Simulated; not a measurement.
Values are calculated unless marked as measured or tabulated.
Species: Pr3+. Configuration: [Kr] 4d10 4f3 5s2 5p5 (not the ground configuration).

Code: a radial shooting solver on a logarithmic mesh with Libxc functionals. Model: Dirac Kohn-Sham, exchange-only LDA, spin-unpolarised, spherical densities, finite nucleus; open shells fill j = l - 1/2 first; Fermi nuclear charge, rms radius 4.8919 fm.

Energy parts (hartree):
| part | energy |
|---|---|
| total | -9227.7513 |
| kinetic | 9926.5371 |
| electron-nucleus | -22481.0534 |
| Hartree | 3530.2148 |
| exchange | -203.4499 |

Orbitals (lengths in bohr, moments of r in powers of bohr; <r^-3> diverges for s and p1/2; r(max) is where P^2 peaks):
orbital	occ.	eigenvalue (hartree)	r(max)	<r^4>	<1/r>	<r^-3>
1s1/2	2	-1534.473	0.01543	1.650e-06	64.63	-
2s1/2	2	-247.5156	0.08749	0.0002697	15.27	-
2p1/2	2	-234.0936	0.06651	0.0001690	15.26	-
2p3/2	4	-216.3945	0.07187	0.0002124	13.77	7504
3s1/2	2	-54.04871	0.2496	0.01092	5.518	-
3p1/2	2	-48.32421	0.2362	0.01011	5.436	-
3p3/2	4	-44.81967	0.2478	0.01202	5.062	1527
3d3/2	4	-34.78717	0.1985	0.009091	4.933	251.8
3d5/2	6	-34.03093	0.2017	0.009594	4.838	228.2
4s1/2	2	-11.42140	0.5795	0.2806	2.292	-
4p1/2	2	-9.27989	0.5877	0.3281	2.187	-
4p3/2	4	-8.52138	0.6128	0.3896	2.062	331.0
4d3/2	4	-4.99869	0.6315	0.6023	1.840	45.20
4d5/2	6	-4.86583	0.6398	0.6368	1.809	40.51
4f5/2	3	-0.91954	0.6900	6.112	1.233	4.583
4f7/2	0	-0.90622	0.6953	6.408	1.221	4.445
5s1/2	2	-2.29742	1.346	8.988	0.8949	-
5p1/2	2	-1.71088	1.469	14.39	0.7944	-
5p3/2	3	-1.59950	1.538	17.23	0.7527	48.39
5d3/2	0	-0.82422	2.009	64.21	0.5417	3.959
5d5/2	0	-0.81273	2.038	67.42	0.5340	3.547
6s1/2	0	-0.73333	3.148	227.8	0.3822	-

The highest occupied level is 4f5/2 at -25.022 eV. The density falls to 0.001 e/bohr^3 at r = 3.46 bohr. The electron density at the nucleus is 4.152e+05 e/bohr^3.

Time and hardware: the run behind this took 0.16 s of wall time on one thread (processor not recorded).
